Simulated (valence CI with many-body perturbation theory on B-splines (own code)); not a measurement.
## Cm LVI: E2, M1 decay

Calculated by valence CI with perturbative core correlation (CI+MBPT): five valence electrons over a frozen Dirac-Fock core [Kr], radial functions for each j: 7 s, 7 p, 8 d, 6 f, 4 g, 1 h, with the one-electron correlation potential Σ1, the two-electron term Σ2, the three-electron term Σ3, Breit, model QED; selected CI, second order for the rest (own B-spline code, finite nucleus).

The last digits are not significant, and no measured levels were compared; by estimate large intervals hold to a few tenths of a per cent, small ones and those within an open d or f shell to about a per cent. The list stops below the first excitations out of the core. Only levels of the ground parity were solved; by the run's estimate the other parity begins above the list, which can be wrong where configurations are misplaced.

Lines 1 to 50 of 81 in falling wavelength, among levels below 197.51 eV, chosen from the decays that carry over 1 % of a level's rate. Wavelengths and rates use the calculated energies. Electric multipoles are in the length gauge, E1 and E2 with the static RPA response of the core. S is in atomic units (e²a₀⁴ for E2 and M2, e²a₀⁶ for E3), for M1 in squared Bohr magnetons. Weak lines are less certain than strong ones. Lines between different terms over intervals too small for the method are left out, as are lines whose strength nearly cancels.

Levels are named by their leading jj configuration (3d3/2^4 stands for four electrons in 3d with j = 3/2), which in mixed levels can hold well under half, so a name can repeat and another be missing. Letters in brackets count levels of one name in rising energy.

```
λ vac (Å)                        Upper                        Lower  Type   A (s⁻¹)  S (a.u.)
     9411     (4d3/2^3 4d5/2^2) J=11/2  (4d3/2^3 4d5/2^2) J=7/2 [a]    E2  2.36e-07  1.86e-04
     4375      (4d3/2^3 4d5/2^2) J=9/2     (4d3/2^3 4d5/2^2) J=11/2    M1  8.19e+01  2.54e+00
     2987      (4d3/2^3 4d5/2^2) J=9/2  (4d3/2^3 4d5/2^2) J=7/2 [a]    M1  2.98e+02  2.94e+00
     1583      (4d3/2^3 4d5/2^2) J=1/2  (4d3/2^3 4d5/2^2) J=3/2 [a]    M1  4.24e+03  1.25e+00
    977.4  (4d3/2^3 4d5/2^2) J=5/2 [b]  (4d3/2^3 4d5/2^2) J=5/2 [a]    M1  5.89e+03  1.22e+00
    688.5  (4d3/2^3 4d5/2^2) J=3/2 [b]  (4d3/2^3 4d5/2^2) J=3/2 [a]    M1  4.64e+03  2.25e-01
    488.3  (4d3/2^3 4d5/2^2) J=3/2 [b]  (4d3/2^3 4d5/2^2) J=5/2 [a]    M1  3.28e+03  5.66e-02
    233.3  (4d3/2^2 4d5/2^3) J=1/2 [a]  (4d3/2^3 4d5/2^2) J=3/2 [b]    M1  4.14e+05  3.90e-01
    228.4  (4d3/2^2 4d5/2^3) J=3/2 [a]  (4d3/2^3 4d5/2^2) J=3/2 [b]    M1  1.90e+05  3.36e-01
    226.7  (4d3/2^2 4d5/2^3) J=5/2 [b]  (4d3/2^3 4d5/2^2) J=3/2 [b]    M1  2.02e+05  5.23e-01
    206.3  (4d3/2^2 4d5/2^3) J=3/2 [b]  (4d3/2^3 4d5/2^2) J=3/2 [b]    M1  2.15e+04  2.80e-02
    206.3  (4d3/2^2 4d5/2^3) J=5/2 [c]  (4d3/2^3 4d5/2^2) J=3/2 [b]    M1  1.06e+06  2.08e+00
    202.2  (4d3/2^2 4d5/2^3) J=9/2 [a]  (4d3/2^3 4d5/2^2) J=7/2 [b]    M1  3.87e+05  1.19e+00
    200.2  (4d3/2^2 4d5/2^3) J=7/2 [a]  (4d3/2^3 4d5/2^2) J=5/2 [b]    M1  7.04e+05  1.68e+00
    200.0  (4d3/2^2 4d5/2^3) J=5/2 [a]  (4d3/2^3 4d5/2^2) J=3/2 [a]    M1  2.14e+05  3.81e-01
    196.8  (4d3/2^2 4d5/2^3) J=5/2 [a]  (4d3/2^3 4d5/2^2) J=7/2 [a]    M1  4.73e+05  8.01e-01
    195.8  (4d3/2^2 4d5/2^3) J=1/2 [a]      (4d3/2^3 4d5/2^2) J=1/2    M1  1.38e+06  7.67e-01
    194.7  (4d3/2^2 4d5/2^3) J=1/2 [b]  (4d3/2^3 4d5/2^2) J=3/2 [b]    M1  1.49e+05  8.17e-02
    194.3  (4d3/2^3 4d5/2^2) J=5/2 [a]        (4d3/2^4 4d5/2) J=5/2    M1  4.04e+06  6.60e+00
    193.4  (4d3/2^2 4d5/2^3) J=7/2 [a]      (4d3/2^3 4d5/2^2) J=9/2    M1  9.88e+05  2.12e+00
    192.4  (4d3/2^2 4d5/2^3) J=3/2 [a]      (4d3/2^3 4d5/2^2) J=1/2    M1  3.85e+05  4.07e-01
    191.2     (4d3/2^2 4d5/2^3) J=11/2      (4d3/2^3 4d5/2^2) J=9/2    M1  4.30e+05  1.34e+00
    190.2  (4d3/2^2 4d5/2^3) J=5/2 [b]  (4d3/2^3 4d5/2^2) J=7/2 [b]    M1  4.21e+05  6.44e-01
    188.8  (4d3/2^2 4d5/2^3) J=9/2 [a]      (4d3/2^3 4d5/2^2) J=9/2    M1  4.03e+04  1.01e-01
    185.1  (4d3/2^2 4d5/2^3) J=3/2 [a]  (4d3/2^3 4d5/2^2) J=5/2 [b]    M1  1.21e+06  1.14e+00
    184.0  (4d3/2^2 4d5/2^3) J=5/2 [b]  (4d3/2^3 4d5/2^2) J=5/2 [b]    M1  1.43e+06  1.98e+00
    183.2     (4d3/2^2 4d5/2^3) J=11/2     (4d3/2^3 4d5/2^2) J=11/2    M1  2.53e+06  6.93e+00
    181.7  (4d3/2^2 4d5/2^3) J=7/2 [a]  (4d3/2^3 4d5/2^2) J=7/2 [a]    M1  1.59e+06  2.83e+00
    181.0  (4d3/2^2 4d5/2^3) J=9/2 [a]     (4d3/2^3 4d5/2^2) J=11/2    M1  9.82e+05  2.16e+00
    180.7  (4d3/2^2 4d5/2^3) J=9/2 [b]  (4d3/2^3 4d5/2^2) J=7/2 [b]    M1  4.22e+05  9.23e-01
    178.7  (4d3/2^2 4d5/2^3) J=5/2 [a]  (4d3/2^3 4d5/2^2) J=5/2 [a]    M1  6.85e+06  8.70e+00
    177.7  (4d3/2^2 4d5/2^3) J=7/2 [b]  (4d3/2^3 4d5/2^2) J=7/2 [b]    M1  4.89e+05  8.14e-01
    177.5  (4d3/2^2 4d5/2^3) J=9/2 [a]  (4d3/2^3 4d5/2^2) J=7/2 [a]    M1  1.55e+06  3.21e+00
    176.7  (4d3/2^3 4d5/2^2) J=7/2 [a]        (4d3/2^4 4d5/2) J=5/2    M1  1.80e+06  2.94e+00
    176.4  (4d3/2^2 4d5/2^3) J=3/2 [b]      (4d3/2^3 4d5/2^2) J=1/2    M1  2.27e+05  1.85e-01
    175.6  (4d3/2^2 4d5/2^3) J=5/2 [c]  (4d3/2^3 4d5/2^2) J=7/2 [b]    M1  1.48e+06  1.79e+00
    174.6     (4d3/2^2 4d5/2^3) J=13/2     (4d3/2^3 4d5/2^2) J=11/2    M1  5.78e+05  1.60e+00
    174.3  (4d3/2^2 4d5/2^3) J=1/2 [a]  (4d3/2^3 4d5/2^2) J=3/2 [a]    M1  3.76e+06  1.47e+00
    174.1  (4d3/2^3 4d5/2^2) J=3/2 [a]        (4d3/2^4 4d5/2) J=5/2    M1  3.73e+06  2.92e+00
    172.2  (4d3/2^2 4d5/2^3) J=7/2 [b]  (4d3/2^3 4d5/2^2) J=5/2 [b]    M1  7.68e+04  1.16e-01
    171.5  (4d3/2^2 4d5/2^3) J=3/2 [a]  (4d3/2^3 4d5/2^2) J=3/2 [a]    M1  3.44e+06  2.57e+00
    170.5  (4d3/2^2 4d5/2^3) J=5/2 [b]  (4d3/2^3 4d5/2^2) J=3/2 [a]    M1  5.75e+05  6.35e-01
    170.3  (4d3/2^2 4d5/2^3) J=3/2 [b]  (4d3/2^3 4d5/2^2) J=5/2 [b]    M1  1.13e+06  8.28e-01
    170.3  (4d3/2^2 4d5/2^3) J=5/2 [c]  (4d3/2^3 4d5/2^2) J=5/2 [b]    M1  1.44e+05  1.58e-01
    169.9  (4d3/2^2 4d5/2^3) J=9/2 [b]      (4d3/2^3 4d5/2^2) J=9/2    M1  2.52e+06  4.58e+00
    168.2  (4d3/2^2 4d5/2^3) J=5/2 [b]  (4d3/2^3 4d5/2^2) J=7/2 [a]    M1  1.37e+06  1.45e+00
    167.8  (4d3/2^2 4d5/2^3) J=1/2 [b]      (4d3/2^3 4d5/2^2) J=1/2    M1  1.71e+06  6.00e-01
    167.2  (4d3/2^2 4d5/2^3) J=7/2 [b]      (4d3/2^3 4d5/2^2) J=9/2    M1  7.85e+05  1.09e+00
    166.8      (4d3/2^3 4d5/2^2) J=9/2        (4d3/2^4 4d5/2) J=5/2    E2  2.01e+03  2.32e-03
    166.2  (4d3/2^2 4d5/2^3) J=7/2 [a]  (4d3/2^3 4d5/2^2) J=5/2 [a]    M1  1.10e+06  1.49e+00
```

Timing: the run behind this needed 5.8 min of wall time on one thread of Intel Xeon Platinum 8259CL (Skylake/Cascade Lake). The host was shared, so the time is rough.
